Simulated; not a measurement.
Species: Es48+. Configuration: [Kr] 4d10 4f5.

Method: Dirac Kohn-Sham, PBE, spin-unpolarised, spherical densities, finite nucleus; open shells fill j = l - 1/2 first; Fermi nuclear charge, rms radius 5.85 fm (estimated from 0.836 A^(1/3) + 0.57 fm); computed with a radial shooting solver on a logarithmic mesh with Libxc functionals.

Energy parts (eV):
part                       energy
total                  -883788.36
kinetic                1139601.88
electron-nucleus      -2214880.73
Hartree                 203986.31
exchange-correlation    -12495.83

Orbitals (lengths in bohr, moments of r in powers of bohr; r(max) is where P^2 peaks; r(90%) holds 90 % of the orbital's charge):
[
 {"orbital": "1s1/2", "occ.": "2", "eigenvalue (eV)": "-140770.8", "<1/r>": "140.6", "r(max)": "0.007067", "r(90%)": "0.0228", "<r>": "0.01220", "small-component weight": "1.51e-01"},
 {"orbital": "2s1/2", "occ.": "2", "eigenvalue (eV)": "-28804.74", "<1/r>": "36.19", "r(max)": "0.04325", "r(90%)": "0.0801", "<r>": "0.05031", "small-component weight": "3.63e-02"},
 {"orbital": "2p1/2", "occ.": "2", "eigenvalue (eV)": "-27960.02", "<1/r>": "36.25", "r(max)": "0.03012", "r(90%)": "0.0688", "<r>": "0.04024", "small-component weight": "3.65e-02"},
 {"orbital": "2p3/2", "occ.": "4", "eigenvalue (eV)": "-22408.36", "<1/r>": "24.83", "r(max)": "0.04001", "r(90%)": "0.0838", "<r>": "0.05147", "small-component weight": "2.99e-02"},
 {"orbital": "3s1/2", "occ.": "2", "eigenvalue (eV)": "-9013.568", "<1/r>": "13.11", "r(max)": "0.1224", "r(90%)": "0.194", "<r>": "0.1309", "small-component weight": "1.27e-02"},
 {"orbital": "3p1/2", "occ.": "2", "eigenvalue (eV)": "-8623.006", "<1/r>": "13.04", "r(max)": "0.1127", "r(90%)": "0.186", "<r>": "0.1223", "small-component weight": "1.27e-02"},
 {"orbital": "3p3/2", "occ.": "4", "eigenvalue (eV)": "-7304.705", "<1/r>": "10.01", "r(max)": "0.1319", "r(90%)": "0.212", "<r>": "0.1419", "small-component weight": "1.07e-02"},
 {"orbital": "3d3/2", "occ.": "4", "eigenvalue (eV)": "-6694.176", "<1/r>": "9.901", "r(max)": "0.1008", "r(90%)": "0.189", "<r>": "0.1218", "small-component weight": "1.06e-02"},
 {"orbital": "3d5/2", "occ.": "6", "eigenvalue (eV)": "-6438.159", "<1/r>": "9.343", "r(max)": "0.1058", "r(90%)": "0.196", "<r>": "0.1275", "small-component weight": "1.01e-02"},
 {"orbital": "4s1/2", "occ.": "2", "eigenvalue (eV)": "-3790.342", "<1/r>": "5.902", "r(max)": "0.2658", "r(90%)": "0.389", "<r>": "0.2726", "small-component weight": "5.19e-03"},
 {"orbital": "4p1/2", "occ.": "2", "eigenvalue (eV)": "-3610.332", "<1/r>": "5.814", "r(max)": "0.2603", "r(90%)": "0.387", "<r>": "0.2683", "small-component weight": "5.10e-03"},
 {"orbital": "4p3/2", "occ.": "4", "eigenvalue (eV)": "-3210.577", "<1/r>": "4.783", "r(max)": "0.2933", "r(90%)": "0.430", "<r>": "0.3003", "small-component weight": "4.43e-03"},
 {"orbital": "4d3/2", "occ.": "4", "eigenvalue (eV)": "-2930.295", "<1/r>": "4.644", "r(max)": "0.2776", "r(90%)": "0.424", "<r>": "0.2894", "small-component weight": "4.24e-03"},
 {"orbital": "4d5/2", "occ.": "6", "eigenvalue (eV)": "-2854.376", "<1/r>": "4.450", "r(max)": "0.2863", "r(90%)": "0.435", "<r>": "0.2981", "small-component weight": "4.09e-03"},
 {"orbital": "4f5/2", "occ.": "5", "eigenvalue (eV)": "-2506.815", "<1/r>": "4.259", "r(max)": "0.2325", "r(90%)": "0.406", "<r>": "0.2716", "small-component weight": "3.77e-03"},
 {"orbital": "4f7/2", "occ.": "0", "eigenvalue (eV)": "-2483.684", "<1/r>": "4.187", "r(max)": "0.2360", "r(90%)": "0.411", "<r>": "0.2755", "small-component weight": "3.71e-03"}
]

The highest occupied level is 4f5/2 at -2506.8 eV. For comparison, the ionisation energy in NIST's Atomic Spectra Database is 2490 eV (theoretical). In exact Kohn-Sham theory the highest level is minus the ionisation energy, but local and semilocal functionals leave it too shallow, through self-interaction and a potential that decays too fast; potentials with the right tail come closer. The electron density at the nucleus is 1.118e+07 e/bohr^3.

Beside tabulated values, note that spin-unpolarised runs miss the spin-polarisation part of the exchange energy of open shells.

Run time: the run behind this took 0.12 s of wall time on one thread (processor not recorded).
